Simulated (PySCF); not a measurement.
Computed shifts of a molecule C5H6O2, PBE/pcSseg-1 (PySCF), GIAO, gas phase, equivalent atoms averaged, in ppm (number of nuclei): ¹³C: 208.9 (1), 166.7 (1), 112.6 (1), 99.7 (1), 26.9 (1). ¹H: 7.36 (1), 6.03 (1), 5.65 (1), 2.53 (3). References: ¹³C against TMS (σ = 182.0 ppm); ¹⁷O against H2O (σ = 334.3 ppm); ¹H against TMS (σ = 31.49 ppm), references at their B3LYP-D3(BJ)/def2-TZVP geometries, non-relativistic. Coordinates come from a PBE0-D3(BJ)/def2-SVP optimisation. The values are those of a single conformer.

**Question.** Which molecule gave these data?
A. O=CC1CC(=O)C1
B. O=C1C=CCOC1
C. Cc1occc1O
D. CC(=O)[C@H]1C=CO1

**Answer.** D, CC(=O)[C@H]1C=CO1
